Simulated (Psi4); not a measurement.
Someone meant to run Psi4 with MP2/STO-3G on CHO2 (SMILES O=C[O-]), charge -1, singlet, geometry from GFN2-xTB (a gas-phase anion, which may not be bound at this level).

The Psi4 input:
```
memory 2 GB

molecule {
-1 1
O    -1.03999170   -0.46775065   -0.00405004
C    -0.07158051    0.29026371
O     1.13823216    0.06937908    0.00197307
H    -0.35644062    1.44539027    0.00753576
}

set {
  basis sto-3g
}

energy('mp2')
print_variables()
```

It wrote (shortened):

```
Traceback (most recent call last):
  File "psi4", line 375, in <module>
  File "<string>", line 15, in <module>
  File "site-packages/psi4/driver/molutil.py", line 285, in geometry
  File "site-packages/qcelemental/molparse/from_string.py", line 263, in from_string
  File "site-packages/qcelemental/molparse/from_string.py", line 237, in from_string
  File "site-packages/qcelemental/molparse/from_string.py", line 218, in parse_as_psi4_ish

qcelemental.exceptions.MoleculeFormatError: Unprocessable Molecule remnants under [psi4, xyz, xyz+, psi4+]:
C    -0.07158051    0.29026371

Printing out the relevant lines from the Psithon --> Python processed input file:
    from psi4.driver.wrapper_database import database, db, DB_RGT, DB_RXN
    from psi4.driver.wrapper_autofrag import auto_fragments
    psi4_io = core.IOManager.shared_object()
    core.set_memory_bytes(2000000000)

--> geometry("""
    -1 1
    O    -1.03999170   -0.46775065   -0.00405004
    C    -0.07158051    0.29026371
    O     1.13823216    0.06937908    0.00197307
    H    -0.35644062    1.44539027    0.00753576

!------------------------------------------------------------------!
!                                                                  !
!  Unprocessable Molecule remnants under [psi4, xyz, xyz+, psi4+]: !
! C    -0.07158051    0.29026371                                   !
!                                                                  !
!------------------------------------------------------------------!
```

Question: Find the mistake and give the fix.

Answer: The z coordinate of atom 2 was lost. The program stops before any SCF cycle: `qcelemental.exceptions.MoleculeFormatError: Unprocessable Molecule remnants under [psi4, xyz, xyz+, psi4+]:`. Mend: give three coordinates.
```diff
-C    -0.07158051    0.29026371
+C    -0.07158051    0.29026371    0.00151333
```
The mended run converges to -185.59905 Eh.
